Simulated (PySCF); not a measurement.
(EtZn-mu-SMe)2, C₆H₁₆S₂Zn₂ (singlet state).
Bonds: Zn1–C2, Zn1–S4, Zn1–S9, C2–C3, S4–C5, S4–Zn6, Zn6–C7, Zn6–S9, C7–C8, S9–C10. Hydrogens: H11, H12 on C2; H13, H14, H15 on C3; H16, H17, H18 on C5; H19, H20 on C7; H21, H22, H23 on C8; H24, H25, H26 on C10.

The calculation used PBE0-D3(BJ)/def2-SVP geometry optimisation, gas phase in PySCF.

Q: List the bond lengths, angles and torsions at this level.

A: 
```
                   bond  length (pm)
         Zn1–C2, Zn6–C7        197.0
                 Zn1–S4        237.3
                 Zn1–S9        241.2
           C2–C3, C7–C8        152.6
C2–H11 and 3 like bonds        110.4
C3–H13 and 5 like bonds        110.3
                  S4–C5        181.9
         S4–Zn6, Zn6–S9        238.9
C5–H16 and 5 like bonds        109.9
                 S9–C10        183.2
```

Bonds in one row agree within 1 pm and their mean is given. A selection of angles:
```
     angle  degrees
 C2–Zn1–S4    137.0
 C2–Zn1–S9    132.1
 S4–Zn1–S9     90.6
 Zn1–C2–C3    114.2
 Zn1–S4–C5    108.4
Zn1–S4–Zn6     80.3
 C5–S4–Zn6    109.0
 S4–Zn6–C7    129.7
 C7–Zn6–S9    139.4
Zn1–S9–C10     97.5
```

Dihedral angles: S4–Zn1–C2–C3 -113° (anticlinal); C2–Zn1–S4–C5 35° (synclinal); C2–Zn1–S9–Zn6 -143° (anticlinal); Zn1–S4–Zn6–C7 -145° (anticlinal); S4–Zn6–C7–C8 -5° (synperiplanar); S4–Zn6–S9–Zn1 -32° (synclinal).

S4 (sulfur bonded to C and 2 Zn) is pyramidal (angles 109.0°, 108.4° and 80.3°, sum 297.7°, 0.98 Å off the plane of its three neighbours). The 4 S–Zn bonds span 2.373 Å (Zn1–S4) to 2.412 Å (Zn1–S9), a spread of 0.039 Å. Zn1 (zinc bonded to C and 2 S) is planar (angles 137.0°, 132.1° and 90.6°, sum 359.7°, 0.06 Å off the plane of its three neighbours). Of the pairs four or more bonds apart, S4···H24 is among the closest relative to their van der Waals radii: 2.80 Å, 93 % of the sum of Bondi's values.

Point group: C1 (no symmetry element, even within 0.4 Å). No PBE0-D3(BJ)/def2-SVP frequencies stand behind this structure, so it isn't proved a minimum.

Timing: the PBE0-D3(BJ)/def2-SVP geometry optimisation behind this (26 atoms in its input) took 7.6 min (wall time) on 2 threads of AMD EPYC 9R45, with a peak memory of 2.1 GiB. The host was shared with other jobs, which can slow a run.
